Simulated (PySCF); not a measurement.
Bonds broken one at a time in the series CF3-X. Gas-phase values, no solvent. One relaxed conformer stands for each flexible species; it need not be the lowest. Strings in code marks are SMILES.

These are B3LYP-D3(BJ)/def2-TZVP in PySCF values and carry that method's errors. B3LYP has the VWN-RPA correlation part, as in Gaussian. 

| species | highest occupied spin orbital (eV) | dipole moment (D) |
|---|---|---|
| radical fragment (`F[CH]F`) | -6.66 | 1.37 |
| radical fragment (`F[C](F)F`) | -7.71 | 0.26 |
| radical fragment (`C[C](F)F`) | ? | ? |
| whole molecule (`FC(F)(F)Br`) | – | 0.44 |
| radical fragment (`F[C](F)I`) | -6.77 | 0.59 |
| whole molecule (`F[C](F)(F)[GeH3]`) | – | 2.28 |
| radical fragment (`[GeH3]`) | -6.05 | ? |
| radical fragment (`[SeH]`) | -6.77 | 0.55 |

**Question.** What belongs in the gaps?

**Answer.** 
- radical fragment (`C[C](F)F`), highest occupied spin orbital (eV): -6.21
- radical fragment (`C[C](F)F`), dipole moment (D): 2.02
- radical fragment (`[GeH3]`), dipole moment (D): 0.11
